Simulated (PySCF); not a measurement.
# How methods differ on the ionisation energy of Np⁸⁴⁺

Np⁸⁴⁺ [He] 2s2 2p5 (2P) → Np⁸⁵⁺ [He] 2s2 2p4 (3P), as a difference of total energies. Computed with PySCF 2.14 in an uncontracted even-tempered set (18 s from 71 bohr⁻², ratio 2.2; 13 p from 93 bohr⁻², ratio 2.2; 5 d from 360 bohr⁻², ratio 2.4; 5 f from 530 bohr⁻², ratio 2.4; 4 g from 800 bohr⁻², ratio 2.4), with scalar relativity by spin-free X2C-1e. Correlated levels: nothing frozen; virtual orbitals above 40 to 60 times the deepest correlated orbital energy dropped. The calculations carry no spin-orbit coupling.

| method | ionisation energy (eV) |
| --- | --- |
| UHF | 27517.5 |
| LDA | 27507.8 |
| PBE | 27515.7 |
| PBE0 | 27516.7 |
| r2SCAN | 27524.0 |
| PBEsol | 27510.8 |
| TPSS | 27516.5 |
| MP2 (all electrons) | 27519.6 |
| SCS-MP2 (all electrons) | 27519.5 |

Question: How much does correlation contribute at MP2 (all electrons)?

Answer: 27519.6 − (27517.5) = 2.1 eV, measured against UHF.

Spin-orbit coupling is strong in these open shells (close to jj coupling). The scalar numbers leave it out and a first-order estimate fails, so it can dominate the gap to the real levels.

For this ion Breit and QED terms and the two-electron picture change, all absent here, outweigh the differences among the correlated methods.

For comparison: 26300 ± 200 eV (theoretical estimate listed by NIST; NIST Atomic Spectra Database, ionization energies).
